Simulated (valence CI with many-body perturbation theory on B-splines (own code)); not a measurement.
## E1 line list for Fr⁵⁺

Computed by valence CI with perturbative core correlation (CI+MBPT): four valence electrons over a frozen Dirac-Fock core [Xe] 4f14 5d10, radial functions for each j: 11 s, 11 p, 9 d, 7 f, 5 g, 2 h, 1 i, with the one-electron correlation potential Σ1 (screened to all orders), the two-electron term Σ2, the three-electron term Σ3, Breit, model QED; selected single and double excitations, second order for the rest, scaled by the run's own slope (own B-spline code, finite nucleus).

Against measured spectra of neutral and singly charged lanthanides and actinides this method errs by a few hundred cm⁻¹ within a configuration and by up to about 5,000 between configurations. No measured spectrum was set against this ion. As an estimate, levels hold to about 250 cm⁻¹ or 0.2 % of their energy and the worst to 1 %, as in measured heavy ions of charge 2 to 7; those with d or f electrons hold less well. Core correlation moves these levels by up to 16000 cm⁻¹, and in measured spectra 5 to 20 % of such shifts remained as error; rates that hang on mixing are uncertain with them. The list stops below the first excitations out of the core.

Lines 1 to 50 of 218 in falling wavelength, among levels below 39.876 eV, chosen from the strongest by gf and those to the six lowest levels. Wavelengths and rates use the calculated energies, so an error of 400 cm⁻¹ moves a line at 20500 Å by 8.2 % and its rate by three times that or more. Electric multipoles are in the length gauge, E1 and E2 with the static RPA response of the core. Weak lines are less certain than strong ones. Lines between different terms over intervals too small for the method are left out, as are lines whose strength nearly cancels. The highest levels of a list are the least certain.

Levels are named by their leading jj configuration (3d3/2^4 stands for four electrons in 3d with j = 3/2), which in mixed levels can hold well under half, so a name can repeat and another be missing. Letters in brackets count levels of one name in rising energy.

```
λ vac (Å)                       Upper                       Lower   A (s⁻¹)  S (a.u.)
    20500      (6s^2 6p3/2 6d5/2) J=4      (5f7/2 6s^2 6p3/2) J=5  2.26e+05  8.64e+00
    17500      (6s^2 6p3/2 6d5/2) J=2      (5f5/2 6s^2 6p3/2) J=3  5.85e+04  7.74e-01
    17360      (6s 6p1/2^2 6d3/2) J=2      (5f5/2 6s 6p1/2^2) J=2  4.08e+04  5.27e-01
    17290      (6s^2 6p3/2 6d3/2) J=2      (5f5/2 6s^2 6p3/2) J=2  6.06e+04  7.73e-01
    16830      (6s^2 6p3/2 6d3/2) J=0      (5f5/2 6s^2 6p3/2) J=1  3.55e+05  8.36e-01
    16310      (6s^2 6p3/2 6d5/2) J=4      (5f7/2 6s^2 6p3/2) J=4  6.24e+04  1.20e+00
    15660      (6s^2 6p3/2 6d3/2) J=2      (5f7/2 6s^2 6p3/2) J=3  3.70e+04  3.51e-01
    15010      (6s^2 6p3/2 6d3/2) J=3      (5f7/2 6s^2 6p3/2) J=3  4.38e+04  5.11e-01
    14600      (6s^2 6p3/2 6d3/2) J=1      (5f5/2 6s^2 6p3/2) J=2  3.33e+05  1.53e+00
    13690      (6s^2 6p1/2 6d3/2) J=1      (5f5/2 6s^2 6p1/2) J=2  5.72e+05  2.17e+00
    12530      (6s^2 6p3/2 6d5/2) J=1      (5f7/2 6s^2 6p3/2) J=2  6.07e+05  1.77e+00
    10810      (5f5/2 6s^2 6p1/2) J=2      (6s^2 6p1/2 6d3/2) J=2  1.24e+05  3.87e-01
    10500      (6s^2 6p3/2 6d5/2) J=3      (5f7/2 6s^2 6p3/2) J=2  3.62e+04  1.45e-01
     9659      (6s^2 6p3/2 6d3/2) J=3      (5f7/2 6s^2 6p3/2) J=4  1.19e+06  3.71e+00
     9613      (5f7/2 6s^2 6p1/2) J=3  (6s 6p1/2 6p3/2^2) J=2 [a]  4.89e+05  1.50e+00
     8645      (6s^2 6p1/2 6d5/2) J=3      (5f7/2 6s^2 6p1/2) J=4  1.73e+06  3.86e+00
     7884      (5f7/2 6s^2 6p3/2) J=2      (6s^2 6p3/2 6d5/2) J=2  3.55e+05  4.30e-01
     7864      (6s^2 6p3/2 6d3/2) J=2      (5f5/2 6s^2 6p3/2) J=3  1.77e+06  2.13e+00
     7760      (6s^2 6p3/2 6d5/2) J=3      (5f5/2 6s^2 6p3/2) J=4  2.65e+06  4.28e+00
     7695      (6s^2 6p3/2 6d3/2) J=3      (5f5/2 6s^2 6p3/2) J=3  3.44e+05  5.42e-01
     7483      (6s^2 6p1/2 6d5/2) J=2      (5f7/2 6s^2 6p1/2) J=3  2.82e+06  2.91e+00
     7411      (6s^2 6p1/2 6d5/2) J=3      (5f7/2 6s^2 6p1/2) J=3  9.67e+04  1.36e-01
     6769            (6s 6p3/2^3) J=2      (5f7/2 6s^2 6p3/2) J=2  1.53e+05  1.17e-01
     6063      (6s^2 6p3/2 6d5/2) J=1      (5f5/2 6s^2 6p3/2) J=1  3.58e+05  1.18e-01
     5675      (5f5/2 6s 6p1/2^2) J=3      (6s^2 6p1/2 7p3/2) J=2  2.15e+05  1.36e-01
     5668      (5f5/2 6s^2 6p3/2) J=3  (6s 6p1/2 6p3/2^2) J=2 [b]  1.34e+06  8.41e-01
     5430  (6s 6p1/2 6p3/2^2) J=1 [a]      (5f5/2 6s^2 6p1/2) J=2  9.05e+05  2.15e-01
     5155      (6s^2 6p1/2 6d5/2) J=3      (5f5/2 6s^2 6p1/2) J=3  3.26e+05  1.54e-01
     4633      (6s^2 6p3/2 6d5/2) J=3      (5f7/2 6s^2 6p3/2) J=3  1.22e+06  4.21e-01
     4326  (6s 6p1/2 6p3/2^2) J=2 [b]      (5f5/2 6s^2 6p1/2) J=2  3.91e+05  7.81e-02
     4069      (5f5/2 6s^2 6p3/2) J=2  (6s 6p1/2 6p3/2^2) J=2 [b]  6.25e+05  1.04e-01
     3956      (6s^2 6p3/2 6d5/2) J=3      (5f7/2 6s^2 6p3/2) J=4  2.81e+06  6.02e-01
     3890         (6s^2 6p3/2 7s) J=1      (5f7/2 6s^2 6p3/2) J=2  2.72e+06  2.37e-01
     3886  (6s 6p1/2 6p3/2^2) J=2 [b]      (5f7/2 6s^2 6p1/2) J=3  2.95e+06  4.27e-01
     3811            (6s 6p3/2^3) J=2      (5f5/2 6s^2 6p3/2) J=2  8.60e+05  1.18e-01
     3726            (6s 6p3/2^3) J=2      (5f7/2 6s^2 6p3/2) J=3  6.57e+06  8.39e-01
     3582      (6s^2 6p3/2 6d5/2) J=3      (5f5/2 6s^2 6p3/2) J=3  3.11e+05  4.93e-02
     3564      (5f7/2 6s^2 6p3/2) J=2  (6s 6p1/2 6p3/2^2) J=1 [b]  2.57e+06  2.87e-01
     3416      (5f5/2 6s^2 6p3/2) J=2  (6s 6p1/2 6p3/2^2) J=1 [a]  3.44e+06  3.39e-01
     3347      (5f5/2 6s^2 6p3/2) J=3      (6s^2 6p1/2 6d5/2) J=3  1.12e+06  1.45e-01
     3345            (6s 6p3/2^3) J=1      (5f7/2 6s^2 6p3/2) J=2  8.29e+06  4.59e-01
     3332      (5f5/2 6s^2 6p3/2) J=3      (6s^2 6p1/2 6d5/2) J=2  3.11e+06  3.98e-01
     3216  (6s 6p1/2 6p3/2^2) J=1 [b]      (5f5/2 6s^2 6p1/2) J=2  9.94e+05  4.89e-02
     3161  (6s 6p1/2 6p3/2^2) J=2 [b]      (5f5/2 6s^2 6p1/2) J=3  8.09e+05  6.31e-02
     3103      (5f5/2 6s^2 6p3/2) J=1  (6s 6p1/2 6p3/2^2) J=1 [a]  3.36e+06  1.48e-01
     3075      (5f7/2 6s^2 6p3/2) J=4      (6s^2 6p1/2 6d5/2) J=3  5.38e+06  6.95e-01
     3053      (5f5/2 6s^2 6p1/2) J=2      (6s 6p1/2^2 6p3/2) J=1  9.62e+06  6.75e-01
     3052      (6s^2 6p1/2 7p3/2) J=2      (6s^2 6p3/2 6d3/2) J=3  3.09e+06  2.17e-01
     3015            (6s 6p3/2^3) J=2      (5f5/2 6s^2 6p3/2) J=3  6.69e+05  4.52e-02
     2869      (5f5/2 6s 6p1/2^2) J=2      (6s^2 6p1/2 7p1/2) J=1  1.16e+06  6.75e-02
```

The run behind this took 8.2 min of wall time on one thread of Intel Xeon at 2.3 GHz. The host was shared with other jobs, which can slow a run.
